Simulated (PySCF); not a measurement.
Isomers of CH10OSi3. Level of theory: PBE0-D3(BJ)/def2-SVP geometry optimisation, gas phase in PySCF 2.14.0. One conformer each; no zero-point energy, no entropy. No frequencies were run at this level. Point groups hold within 0.08 Å.

Task: Order them by energy at this level, lowest first, and give relative energies in kcal/mol.
A. `[CH3:1][SiH2:2][O:3][SiH2:4][SiH3:5]` with C1–Si2–O3–Si4 67°, Si2–O3–Si4–Si5 67°
B. `[CH3:1][SiH2:2][SiH2:3][O:4][SiH3:5]` with C1–Si2–Si3–O4 -179°, Si2–Si3–O4–Si5 -50°

Result: A (0.0), B (2.9).

```
              SMILES      E (Eh)  E rel (kcal/mol)  dipole (D)  point group       A, B, C (MHz)
C[SiH2]O[SiH2][SiH3]  -987.04078               0.0        1.11           C1   4503, 1029, 959.9
C[SiH2][SiH2]O[SiH3]  -987.03623               2.9        1.13           C1  5485, 972.4, 863.5
```

Task: How do the relative energies change in single points at PBE0/def2-SVPD (no added dispersion term) on the same geometries?

Result: 
```csv
SMILES,PBE0-D3(BJ)/def2-SVP (kcal/mol),PBE0/def2-SVPD (kcal/mol),shift
C[SiH2]O[SiH2][SiH3],0.0,0.0,0.0
C[SiH2][SiH2]O[SiH3],2.9,2.9,0.0
```

Each column counts from its own lowest isomer. The order is unchanged; the largest shift is 0.0 kcal/mol.

Task: As an exercise, what shares would exp(−E/RT) give at 1000 K from these electronic energies alone (no entropy, no degeneracies)?

Result: RT = 1.987 kcal/mol: C[SiH2]O[SiH2][SiH3] 80.8 %, C[SiH2][SiH2]O[SiH3] 19.2 %.

Wall times with 15 atoms in the input: TDDFT PBE0/def2-SVPD (2 runs), 41 to 60 s each; PBE0-D3(BJ)/def2-SVP geometry optimisation (2 runs), 2.8 to 2.9 min each. They ran on one thread of Arm Neoverse N1 (where recorded). This isn't a like-for-like benchmark. Some hosts were shared with other jobs, which can slow a run.
